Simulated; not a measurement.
Results of a calculation; reference values are marked as such.
Species: Tl. Configuration: [Hg] 6p1. Code: a radial shooting solver on a logarithmic mesh with Libxc functionals. Model: Dirac Kohn-Sham, PBE, spin-unpolarised, spherical densities, point nucleus; open shells fill j = l - 1/2 first.

Normalised radial functions P(r) = r R(r) (large component), r in bohr:

| r | 6p1/2 |
|---|---|
| 0.0007287 | 0.0019 |
| 0.001178 | 0.0031 |
| 0.001903 | 0.0051 |
| 0.003076 | 0.0087 |
| 0.004931 | 0.0151 |
| 0.007969 | 0.0266 |
| 0.01288 | 0.0447 |
| 0.02081 | 0.0668 |
| 0.03363 | 0.0748 |
| 0.05436 | 0.0317 |
| 0.08784 | -0.0690 |
| 0.1408 | -0.0937 |
| 0.2276 | 0.0806 |
| 0.3678 | 0.1184 |
| 0.5944 | -0.1799 |
| 0.9606 | -0.1522 |
| 1.552 | 0.3143 |
| 2.509 | 0.5779 |
| 4.022 | 0.4509 |
| 6.5 | 0.1877 |
| 10.5 | 0.0341 |

6p1/2: eigenvalue -2.839 eV, 4 radial nodes at r = 0.0643, 0.189, 0.455, 1.14 bohr, <r> = 3.47 bohr, 90 % of the charge inside 5.44 bohr.

Timing: the run behind this took 0.27 s of wall time on one thread of Arm Neoverse N1. The host was shared with other jobs.
